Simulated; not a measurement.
Effect of the nuclear size on the actinium ion Ac+, [Rn] 7s2. Calculated with a radial shooting solver on a logarithmic mesh with Libxc functionals: Dirac Kohn-Sham, relativistic LDA (MacDonald-Vosko exchange, VWN5 correlation), spin-unpolarised, spherical densities, finite nucleus; Fermi nuclear charge, rms radius 5.6697 fm. The rms radius is varied about that value; shifts are against it.

| rms radius (fm) | total energy shift (eV) | density at nucleus (e/bohr^3) | 1s1/2 shift (meV) | 2s1/2 shift (meV) | 5p1/2 shift (meV) | 6s1/2 shift (meV) | 6p1/2 shift (meV) | 7s1/2 shift (meV) | 7p1/2 (empty) shift (meV) |
|---|---|---|---|---|---|---|---|---|---|
| 4.961 | -61.4 | 5.108e+06 | -23900 | -3890 | 0.440 | -9.63 | 1.34 | -1.03 | 0.529 |
| 5.2785 | -34.4 | 4.945e+06 | -13400 | -2180 | 0.244 | -5.39 | 0.748 | -0.574 | 0.296 |
| 5.6697 | 0 | 4.763e+06 | 0.000 | 0.000 | 0.000 | 0.000 | 0.000 | 0.000 | 0.000 |
| 6.0439 | 34.0 | 4.607e+06 | 13200 | 2150 | -0.235 | 5.33 | -0.738 | 0.567 | -0.292 |
| 6.3727 | 64.7 | 4.48e+06 | 25100 | 4100 | -0.441 | 10.1 | -1.40 | 1.08 | -0.557 |

Slopes of the eigenvalues against <r^2> in GHz/fm^2, as finite differences over the two radii next to the reference (eigenvalue slopes, not the field-shift constants of lines): 1s1/2 741000, 2s1/2 121000, 5p1/2 -13.3, 6s1/2 299, 6p1/2 -41.5, 7s1/2 31.9, 7p1/2 (empty) -16.4.

Cost: 5 timed runs behind this took 0.14 to 0.15 s of wall time each (median 0.14 s), on one thread (processor not recorded).
